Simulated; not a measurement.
C$_{4}$F$_{5}$, charge +1, singlet, at a GFN2-xTB geometry (a state made from the parent by changing its charge). Base run: CAM-B3LYP/6-311G**.

Input for the program:
Input:
```yaml
crystal:
  periodic: [false, false, false]
  atoms:
    - {symbol: F, position_ang: [2.74319844, 0.80424423, 0.24597175]}
    - {symbol: C, position_ang: [1.89924300, -0.14719018, 0.45865476]}
    - {symbol: F, position_ang: [2.36405156, -1.08724520, 1.20896925]}
    - {symbol: C, position_ang: [0.64006218, -0.09860538, 0.05832470]}
    - {symbol: C, position_ang: [-0.52668321, -0.19666362, -0.59364375]}
    - {symbol: F, position_ang: [-0.63406909, -0.77543006, -1.77271807]}
    - {symbol: C, position_ang: [-1.74391453, 0.32039394, -0.05729816]}
    - {symbol: F, position_ang: [-2.85123199, 0.23536623, -0.66027478]}
    - {symbol: F, position_ang: [-1.80108722, 0.90444162, 1.06736016]}
basis:
  gaussian:
    orbitals: 6-311G__.json
hamiltonian:
  xc: cam_b3lyp
total_charge: 1
```
The basis file holds 6-311G** in the JSON format of the Basis Set Exchange.

Variants of this job, named by their change:

```csv
change,ΔE vs base (kcal/mol)
base,0.000
"final_grid = 10, 20, 41",0.000
accuracy = high,-0.002
fitting.mean_field = def2-universal-JKFIT,(withheld)
forces = on,0.000
"point_charge = charge:1.0 position_ang:-0.0872, -5.8137, 1.2551",52.25
lower_state_search = full,0.000
fitting.mean_field = cc-pVTZ-JKFIT,-0.018
lower_state_search = off,0.000
"point_charge = charge:0.5 position_ang:3.3515, 2.7023, -4.1099",26.01
"final_grid = 6, 12, 29",-0.002
```

Problem. Some entries are withheld; supply them.

Solution. 
- fitting.mean_field = def2-universal-JKFIT, ΔE vs base (kcal/mol): -0.053
